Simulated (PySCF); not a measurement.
PySCF input for C4H9NS, SMILES C/N=C(\C)SC, PBE/def2-TZVP. The structure is a stationary point at B3LYP-D3(BJ)/def2-SVP. The structure was generated by enumeration; whether it is a known compound was not checked.

```python
import numpy as np
from pyscf import gto, scf, dft, lo
from pyscf.data import radii
from pyscf.prop.polarizability import rks as pol

mol = gto.M(
    atom='''
    C    -1.05501668   -2.26409569    0.00000000
    N    -0.86007468   -0.82990857   -0.00000000
    C     0.32102211   -0.36070382    0.00000000
    C     1.60591592   -1.15685398   -0.00000000
    S     0.59047924    1.39495048    0.00000000
    C    -1.12167558    1.99237841   -0.00000000
    H    -0.60881699   -2.75052193   -0.88878310
    H    -2.13069448   -2.49480085    0.00000001
    H    -0.60881699   -2.75052194    0.88878311
    H     2.49352548   -0.50972733    0.00000000
    H     1.64800458   -1.80923393    0.88764889
    H     1.64800459   -1.80923393   -0.88764889
    H    -1.64895500    1.62991275    0.89235517
    H    -1.07191593    3.09001726   -0.00000000
    H    -1.64895499    1.62991276   -0.89235517
    ''',
    basis='def2-TZVP',
    charge=0,
    spin=0,
    symmetry=True,
    max_memory=1600,
    verbose=4,
)
mf = dft.RKS(mol, xc='pbe').density_fit(auxbasis='def2-universal-jkfit')
mf.grids.level = 3
mf.conv_tol = 1e-10
mf.max_cycle = 100
mf.kernel()
mf.analyze()

dm = mf.make_rdm1()
dma, dmb = (dm[0], dm[1]) if dm.ndim == 3 else (dm / 2, dm / 2)
S, Zs, sl = mol.intor('int1e_ovlp'), mol.atom_charges(), mol.aoslice_by_atom()[:, 2:]
def atom_sum(d, blocks=sl):
    return np.array([d[p0:p1].sum() for p0, p1 in blocks])
pop = {'Mulliken': (atom_sum(np.diag(dma @ S)), atom_sum(np.diag(dmb @ S)))}
for name, c in (('lowdin', lo.orth_ao(mol, 'lowdin', pre_orth_ao=None)), ('meta_lowdin', lo.orth_ao(mol, 'meta_lowdin'))):
    c = S @ c
    pop[name] = (atom_sum(np.diag(c.T @ dma @ c)), atom_sum(np.diag(c.T @ dmb @ c)))
orbo = mf.mo_coeff[:, mf.mo_occ > 0]
c = S @ lo.vec_lowdin(lo.iao.iao(mol, orbo), S)
ref = lo.iao.reference_mol(mol).aoslice_by_atom()[:, 2:]
pop['IAO'] = (atom_sum(np.diag(c.T @ dma @ c), ref), atom_sum(np.diag(c.T @ dmb @ c), ref))
for name, (a, b) in pop.items():
    print(name, 'charges', (Zs - a - b).round(4), 'spin', (a - b).round(4))
PS, RS = (dma + dmb) @ S, (dma - dmb) @ S
mayer = np.array([[(PS[a:b, c:d] * PS[c:d, a:b].T + RS[a:b, c:d] * RS[c:d, a:b].T).sum() for c, d in sl] for a, b in sl])
c = S @ lo.orth_ao(mol, 'lowdin', pre_orth_ao=None)
wa, wb = c.T @ dma @ c, c.T @ dmb @ c
wiberg = np.array([[2 * (wa[a:b, e:f]**2 + wb[a:b, e:f]**2).sum() for e, f in sl] for a, b in sl])
for i in range(mol.natm):
    for j in range(i):
        if max(mayer[i, j], wiberg[i, j]) > 0.1:
            print(f'bond order {mol.atom_symbol(j)}{j + 1}-{mol.atom_symbol(i)}{i + 1}: Mayer {mayer[i, j]:.3f}, Wiberg (Lowdin) {wiberg[i, j]:.3f}')
# multipoles about the centre of nuclear charge
Zn = np.array([gto.charge(mol.atom_pure_symbol(i)) for i in range(mol.natm)])
O = Zn @ mol.atom_coords() / Zn.sum()
R = mol.atom_coords() - O
with mol.with_common_orig(O):
    r, rr = mol.intor('int1e_r'), mol.intor('int1e_rr').reshape(3, 3, mol.nao, mol.nao)
dip = (Zs @ R - np.einsum('xij,ij->x', r, dma + dmb)) * 2.541746473
q2 = np.einsum('a,ax,ay->xy', Zs, R, R) - np.einsum('xyij,ij->xy', rr, dma + dmb)
quad = (1.5 * q2 - 0.5 * np.trace(q2) * np.eye(3)) * 1.3450342
print('dipole / D', dip.round(4), 'traceless quadrupole (Buckingham) / D A', quad.round(4))
# charges fitted to the electrostatic potential on shells of 1.4 to 2.0 van der Waals radii
rv = radii.VDW[Zn]
leb = dft.LebedevGrid.MakeAngularGrid(50)[:, :3]
pts = np.vstack([p for s in (1.4, 1.6, 1.8, 2.0) for i in range(mol.natm) for p in [mol.atom_coord(i) + s * rv[i] * leb]
                 for p in [p[(np.linalg.norm(p[:, None] - mol.atom_coords(), axis=2) >= s * rv - 1e-6).all(1)]]])
A = 1 / np.linalg.norm(pts[:, None] - mol.atom_coords(), axis=2)
V = A @ Zs - np.hstack([np.einsum('gij,ij->g', mol.intor('int1e_grids', grids=p), dma + dmb) for p in np.array_split(pts, 40)])
n = mol.natm
esp = np.linalg.solve(np.block([[A.T @ A, np.ones((n, 1))], [np.ones((1, n)), np.zeros((1, 1))]]), np.r_[A.T @ V, mol.charge])[:n]
print('ESP charges', esp.round(4))
p = pol.Polarizability(mf)
p.max_cycle_cphf = 60
try:
    alpha = p.polarizability()
except RuntimeError as err:
    print('polarisability failed:', err)
```

It prints:

```
[...]
MO #232 (A' #151), energy= 5.16435379302388 occ= 0
MO #233 (A" #82), energy= 5.21023875461843 occ= 0
MO #234 (A' #152), energy= 5.36289521711766 occ= 0
MO #235 (A' #153), energy= 5.46270977579192 occ= 0
MO #236 (A' #154), energy= 5.61570811005981 occ= 0
MO #237 (A' #155), energy= 5.70890791004481 occ= 0
MO #238 (A" #83), energy= 8.73288917022668 occ= 0
MO #239 (A' #156), energy= 9.16201280629159 occ= 0
MO #240 (A' #157), energy= 9.27680078117243 occ= 0
MO #241 (A' #158), energy= 19.53888078355 occ= 0
MO #242 (A' #159), energy= 21.8741048459058 occ= 0
MO #243 (A' #160), energy= 22.0450294265997 occ= 0
MO #244 (A' #161), energy= 22.0754937863698 occ= 0
MO #245 (A' #162), energy= 22.4914192085332 occ= 0
MO #246 (A' #163), energy= 32.0871801931517 occ= 0
 ** Mulliken pop on meta-lowdin orthogonal AOs  **
 ** Mulliken pop  **
pop of  0 C 1s            1.99985
pop of  0 C 2s            1.02975
pop of  0 C 3s            0.00366
pop of  0 C 4s            0.00164
pop of  0 C 5s            0.00012
pop of  0 C 2px           1.14360
pop of  0 C 2py           0.91612
pop of  0 C 2pz           1.13129
pop of  0 C 3px           0.00209
pop of  0 C 3py           0.00592
pop of  0 C 3pz           0.00246
pop of  0 C 4px           0.00031
pop of  0 C 4py           0.00071
pop of  0 C 4pz           0.00013
pop of  0 C 3dxy          0.00227
pop of  0 C 3dyz          0.00193
pop of  0 C 3dz^2         0.00086
pop of  0 C 3dxz          0.00109
pop of  0 C 3dx2-y2       0.00158
pop of  0 C 4dxy          0.00022
pop of  0 C 4dyz          0.00007
pop of  0 C 4dz^2         0.00013
pop of  0 C 4dxz          0.00014
pop of  0 C 4dx2-y2       0.00025
pop of  0 C 4f-3          0.00038
pop of  0 C 4f-2          0.00001
pop of  0 C 4f-1          0.00072
pop of  0 C 4f+0          0.00001
pop of  0 C 4f+1          0.00066
pop of  0 C 4f+2          0.00001
pop of  0 C 4f+3          0.00036
pop of  1 N 1s            1.99989
pop of  1 N 2s            1.38958
pop of  1 N 3s            0.01077
pop of  1 N 4s            0.00038
pop of  1 N 5s            0.00006
pop of  1 N 2px           1.42119
pop of  1 N 2py           1.22569
pop of  1 N 2pz           1.21012
pop of  1 N 3px           0.00762
pop of  1 N 3py           0.00542
pop of  1 N 3pz           0.00451
pop of  1 N 4px           0.00063
pop of  1 N 4py           0.00039
pop of  1 N 4pz           0.00021
pop of  1 N 3dxy          0.00152
pop of  1 N 3dyz          0.00033
pop of  1 N 3dz^2         0.00307
pop of  1 N 3dxz          0.00180
pop of  1 N 3dx2-y2       0.00301
pop of  1 N 4dxy          0.00010
pop of  1 N 4dyz          0.00006
pop of  1 N 4dz^2         0.00027
pop of  1 N 4dxz          0.00006
pop of  1 N 4dx2-y2       0.00017
pop of  1 N 4f-3          0.00062
pop of  1 N 4f-2          0.00006
pop of  1 N 4f-1          0.00016
pop of  1 N 4f+0          0.00011
pop of  1 N 4f+1          0.00023
pop of  1 N 4f+2          0.00001
pop of  1 N 4f+3          0.00025
pop of  2 C 1s            1.99986
pop of  2 C 2s            0.99021
pop of  2 C 3s            0.00587
pop of  2 C 4s            0.00140
pop of  2 C 5s            0.00017
pop of  2 C 2px           0.97610
pop of  2 C 2py           0.97610
pop of  2 C 2pz           0.96418
pop of  2 C 3px           0.00726
pop of  2 C 3py           0.00365
pop of  2 C 3pz           0.00203
pop of  2 C 4px           0.00134
pop of  2 C 4py           0.00085
pop of  2 C 4pz           0.00021
pop of  2 C 3dxy          0.00196
pop of  2 C 3dyz          0.00232
pop of  2 C 3dz^2         0.00232
pop of  2 C 3dxz          0.00201
pop of  2 C 3dx2-y2       0.00297
pop of  2 C 4dxy          0.00031
pop of  2 C 4dyz          0.00010
pop of  2 C 4dz^2         0.00024
pop of  2 C 4dxz          0.00015
pop of  2 C 4dx2-y2       0.00062
pop of  2 C 4f-3          0.00101
pop of  2 C 4f-2          0.00005
pop of  2 C 4f-1          0.00073
pop of  2 C 4f+0          0.00056
pop of  2 C 4f+1          0.00074
pop of  2 C 4f+2          0.00001
pop of  2 C 4f+3          0.00026
pop of  3 C 1s            1.99985
pop of  3 C 2s            1.03746
pop of  3 C 3s            0.00236
pop of  3 C 4s            0.00093
pop of  3 C 5s            0.00003
pop of  3 C 2px           1.07218
pop of  3 C 2py           1.11555
pop of  3 C 2pz           1.13326
pop of  3 C 3px           0.00289
pop of  3 C 3py           0.00287
pop of  3 C 3pz           0.00210
pop of  3 C 4px           0.00071
pop of  3 C 4py           0.00043
pop of  3 C 4pz           0.00009
pop of  3 C 3dxy          0.00117
pop of  3 C 3dyz          0.00118
pop of  3 C 3dz^2         0.00096
pop of  3 C 3dxz          0.00034
pop of  3 C 3dx2-y2       0.00057
pop of  3 C 4dxy          0.00022
pop of  3 C 4dyz          0.00029
pop of  3 C 4dz^2         0.00014
pop of  3 C 4dxz          0.00005
pop of  3 C 4dx2-y2       0.00039
pop of  3 C 4f-3          0.00069
pop of  3 C 4f-2          0.00003
pop of  3 C 4f-1          0.00122
pop of  3 C 4f+0          0.00002
pop of  3 C 4f+1          0.00003
pop of  3 C 4f+2          0.00006
pop of  3 C 4f+3          0.00006
pop of  4 S 1s            1.99999
pop of  4 S 2s            1.99960
pop of  4 S 3s            1.71215
pop of  4 S 4s            0.00453
pop of  4 S 5s            0.00023
pop of  4 S 2px           1.99982
pop of  4 S 2py           1.99980
pop of  4 S 2pz           1.99988
pop of  4 S 3px           1.24832
pop of  4 S 3py           1.06037
pop of  4 S 3pz           1.81340
pop of  4 S 4px           0.00372
pop of  4 S 4py           0.00635
pop of  4 S 4pz           0.00316
pop of  4 S 5px           0.00055
pop of  4 S 5py           0.00122
pop of  4 S 5pz           0.00031
pop of  4 S 6px           0.00013
pop of  4 S 6py           0.00013
pop of  4 S 6pz           0.00015
pop of  4 S 3dxy          0.00424
pop of  4 S 3dyz          0.00418
pop of  4 S 3dz^2         0.00565
pop of  4 S 3dxz          0.00270
pop of  4 S 3dx2-y2       0.00890
pop of  4 S 4dxy          0.00099
pop of  4 S 4dyz          0.00014
pop of  4 S 4dz^2         0.00003
pop of  4 S 4dxz          0.00016
pop of  4 S 4dx2-y2       0.00101
pop of  4 S 4f-3          0.00054
pop of  4 S 4f-2          0.00009
pop of  4 S 4f-1          0.00025
pop of  4 S 4f+0          0.00034
pop of  4 S 4f+1          0.00032
pop of  4 S 4f+2          0.00006
pop of  4 S 4f+3          0.00005
pop of  5 C 1s            1.99985
pop of  5 C 2s            1.07925
pop of  5 C 3s            0.00284
pop of  5 C 4s            0.00210
pop of  5 C 5s            0.00012
pop of  5 C 2px           0.99994
pop of  5 C 2py           1.13148
pop of  5 C 2pz           1.17267
pop of  5 C 3px           0.00272
pop of  5 C 3py           0.00455
pop of  5 C 3pz           0.00139
pop of  5 C 4px           0.00048
pop of  5 C 4py           0.00066
pop of  5 C 4pz           0.00042
pop of  5 C 3dxy          0.00116
pop of  5 C 3dyz          0.00090
pop of  5 C 3dz^2         0.00203
pop of  5 C 3dxz          0.00110
pop of  5 C 3dx2-y2       0.00182
pop of  5 C 4dxy          0.00023
pop of  5 C 4dyz          0.00009
pop of  5 C 4dz^2         0.00015
pop of  5 C 4dxz          0.00030
pop of  5 C 4dx2-y2       0.00037
pop of  5 C 4f-3          0.00086
pop of  5 C 4f-2          0.00003
pop of  5 C 4f-1          0.00056
pop of  5 C 4f+0          0.00001
pop of  5 C 4f+1          0.00109
pop of  5 C 4f+2          0.00006
pop of  5 C 4f+3          0.00010
pop of  6 H 1s            0.88602
pop of  6 H 2s            0.00418
pop of  6 H 3s            0.00248
pop of  6 H 2px           0.00018
pop of  6 H 2py           0.00029
pop of  6 H 2pz           0.00052
pop of  7 H 1s            0.86654
pop of  7 H 2s            0.00443
pop of  7 H 3s            0.00257
pop of  7 H 2px           0.00062
pop of  7 H 2py           0.00009
pop of  7 H 2pz           0.00007
pop of  8 H 1s            0.88602
pop of  8 H 2s            0.00418
pop of  8 H 3s            0.00248
pop of  8 H 2px           0.00018
pop of  8 H 2py           0.00029
pop of  8 H 2pz           0.00052
pop of  9 H 1s            0.86163
pop of  9 H 2s            0.00419
pop of  9 H 3s            0.00249
pop of  9 H 2px           0.00049
pop of  9 H 2py           0.00022
pop of  9 H 2pz           0.00006
pop of  10 H 1s           0.85814
pop of  10 H 2s           0.00363
pop of  10 H 3s           0.00253
pop of  10 H 2px          0.00010
pop of  10 H 2py          0.00025
pop of  10 H 2pz          0.00039
pop of  11 H 1s           0.85814
pop of  11 H 2s           0.00363
pop of  11 H 3s           0.00253
pop of  11 H 2px          0.00010
pop of  11 H 2py          0.00025
pop of  11 H 2pz          0.00039
pop of  12 H 1s           0.85160
pop of  12 H 2s           0.00538
pop of  12 H 3s           0.00300
pop of  12 H 2px          0.00020
pop of  12 H 2py          0.00025
pop of  12 H 2pz          0.00039
pop of  13 H 1s           0.85688
pop of  13 H 2s           0.00424
pop of  13 H 3s           0.00257
pop of  13 H 2px          0.00007
pop of  13 H 2py          0.00070
pop of  13 H 2pz          0.00004
pop of  14 H 1s           0.85160
pop of  14 H 2s           0.00538
pop of  14 H 3s           0.00300
pop of  14 H 2px          0.00020
pop of  14 H 2py          0.00025
pop of  14 H 2pz          0.00039
 [note: PySCF takes these on meta-Lowdin orbitals]
 ** Mulliken atomic charges  **
charge of    0C =     -0.24835
charge of    1N =     -0.28829
charge of    2C =      0.05441
charge of    3C =     -0.37812
charge of    4S =      0.11654
charge of    5C =     -0.40929
charge of    6H =      0.10635
charge of    7H =      0.12568
charge of    8H =      0.10635
charge of    9H =      0.13092
charge of   10H =      0.13496
charge of   11H =      0.13496
charge of   12H =      0.13919
charge of   13H =      0.13550
charge of   14H =      0.13919
Dipole moment(X, Y, Z, Debye):  0.32725, -0.92043,  0.00000
Mulliken charges [-0.3023 -0.2044  0.0969 -0.3758 -0.072  -0.3189  0.1136  0.1349  0.1136
  0.1347  0.132   0.132   0.1401  0.1356  0.1401] spin [0. 0. 0. 0. 0. 0. 0. 0. 0. 0. 0. 0. 0. 0. 0.]
lowdin charges [-0.3506  0.0615 -0.535  -0.3079  0.548  -0.5096  0.1138  0.1158  0.1138
  0.1297  0.1377  0.1377  0.1155  0.1139  0.1155] spin [0. 0. 0. 0. 0. 0. 0. 0. 0. 0. 0. 0. 0. 0. 0.]
meta_lowdin charges [-0.2483 -0.2883  0.0544 -0.3781  0.1165 -0.4093  0.1063  0.1257  0.1063
  0.1309  0.135   0.135   0.1392  0.1355  0.1392] spin [0. 0. 0. 0. 0. 0. 0. 0. 0. 0. 0. 0. 0. 0. 0.]
IAO charges [-0.3182 -0.3191  0.0488 -0.4668  0.1611 -0.5157  0.1327  0.1558  0.1327
  0.1604  0.1632  0.1632  0.169   0.164   0.169 ] spin [0. 0. 0. 0. 0. 0. 0. 0. 0. 0. 0. 0. 0. 0. 0.]
bond order C1-N2: Mayer 0.994, Wiberg (Lowdin) 1.388
bond order C1-C3: Mayer 0.034, Wiberg (Lowdin) 0.279
bond order N2-C3: Mayer 1.843, Wiberg (Lowdin) 2.187
bond order N2-C4: Mayer 0.008, Wiberg (Lowdin) 0.177
bond order C3-C4: Mayer 0.995, Wiberg (Lowdin) 1.277
bond order N2-S5: Mayer 0.099, Wiberg (Lowdin) 0.235
bond order C3-S5: Mayer 1.169, Wiberg (Lowdin) 1.488
bond order C4-S5: Mayer 0.026, Wiberg (Lowdin) 0.161
bond order C3-C6: Mayer -0.006, Wiberg (Lowdin) 0.145
bond order S5-C6: Mayer 1.065, Wiberg (Lowdin) 1.439
bond order C1-H7: Mayer 0.952, Wiberg (Lowdin) 0.908
bond order C1-H8: Mayer 0.974, Wiberg (Lowdin) 0.924
bond order C1-H9: Mayer 0.952, Wiberg (Lowdin) 0.908
bond order C4-H10: Mayer 0.954, Wiberg (Lowdin) 0.892
bond order C4-H11: Mayer 0.948, Wiberg (Lowdin) 0.881
bond order C4-H12: Mayer 0.948, Wiberg (Lowdin) 0.881
bond order C6-H13: Mayer 0.954, Wiberg (Lowdin) 0.930
bond order C6-H14: Mayer 0.941, Wiberg (Lowdin) 0.930
bond order C6-H15: Mayer 0.954, Wiberg (Lowdin) 0.930
dipole / D [ 0.3273 -0.9204  0.    ] traceless quadrupole (Buckingham) / D A [[-1.4907 -4.8717 -0.    ]
 [-4.8717  4.7415 -0.    ]
 [-0.     -0.     -3.2508]]
ESP charges [-0.2862 -0.3436  0.6123 -0.9636 -0.202  -0.4157  0.1109  0.122   0.1109
  0.2617  0.2615  0.2615  0.1292  0.2119  0.1292]
Isotropic polarizability 81.1240178857
Polarizability anisotropy 41.6484071927
```

The run converged.

Cost: very roughly 110 core-seconds.
